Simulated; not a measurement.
Computed with an electronic-structure code on PBE0-D4/def2-TZVP structures; ΔE is electronic, products minus reactants. CCSD(T)/CBS adds triple-zeta CCSD(T) − MP2 to the extrapolated MP2 energy (def2 sets, frozen cores). This one scheme is used for every species. Functionals use def2-TZVPP. One conformer a species, not always the lowest.

Reaction (formal hydrolysis of a B–F bond): `FB1BC1` + H₂O → `OB1BC1` + H–F

`FB1BC1`:

Cartesian coordinates in Å:
```
F 1.198 1.739 0.608
B 0.576 0.594 0.629
B -0.126 -0.744 0.710
C -0.305 -0.106 -0.621
H -0.532 -1.773 1.117
H -0.879 -0.562 -1.427
H 0.067 0.852 -1.016
```

H₂O:

```xyz
3

O     0.389   -0.005    0.019
H    -0.224    0.316    0.684
H    -0.164   -0.310   -0.703
```

`OB1BC1`:

Cartesian coordinates in Å:
```
O -0.705 -1.606 0.649
B -0.028 -0.463 0.485
B 0.845 0.789 0.311
C -0.140 0.608 -0.792
H -0.272 -2.214 1.255
H 1.351 1.784 0.701
H -0.552 1.432 -1.372
H -0.499 -0.331 -1.237
```

H–F:

Z-matrix (Å, degrees):
```
F
H 1 0.920
```

```csv
level,ΔE (eV)
CAM-B3LYP,0.09
CCSD(T)/def2-SVP,0.02
```

Task: What does CCSD(T)/CBS give? (Best estimate.)

Result: Computed: +0.07 eV. The listed levels differ from it by 0.02, -0.05 eV.

Task: What do rigid-rotor, harmonic-oscillator terms from PBE0-D4/def2-TZVP frequencies (298.15 K, 1 bar) make of the CCSD(T)/CBS value? (An estimate is asked.)

Result: Computed: ΔZPE = +0.02 eV, ΔH = +0.08 eV, ΔS = -24 J/(mol·K), ΔG = +0.15 eV.

Largest T1 diagnostic among the species: 0.013.

From BLYP to BHLYP (50 % exact exchange), in def2-TZVPP and without D4, ΔE moves by −0.05 eV. At CCSD(T), def2-SVP lies −0.06 eV from the extrapolated value and def2-TZVPP −0.01 eV. Leaving LDA and LC-ωPBE aside and taking each functional with its dispersion term where it has one, the values, not all of them listed here, spread over 0.07 eV, from PBE-QIDH to B97M-V. LDA lies −0.04 eV from PBE without D4.

CCSD(T)/CBS has its own doubt, a few kJ/mol and more with outer-core shells, so smaller differences from it don't rank the levels.

Wall-clock times of runs on species here (2 to 8 atoms): CCSD(T)/def2-SVP single point (4 runs), 0.15 to 1.4 s each; PBE0-D4/def2-TZVPP single point (4 runs), 0.15 to 1.8 s each; LC-wPBE/def2-TZVPP single point (2 runs), 1.6 to 1.8 s each; PBE0-D4/def2-TZVP relaxation (4 runs), 0.76 to 22 s each; CCSD(T)/def2-TZVPP single point (4 runs), 0.25 to 27 s each; PBE0-D4/def2-TZVP vibrational analysis (4 runs), 0.8 to 60 s each. They ran on 2 threads of Arm Neoverse V1 or Arm Neoverse V2 (where recorded). Some hosts were shared with other jobs. The program was a development build.
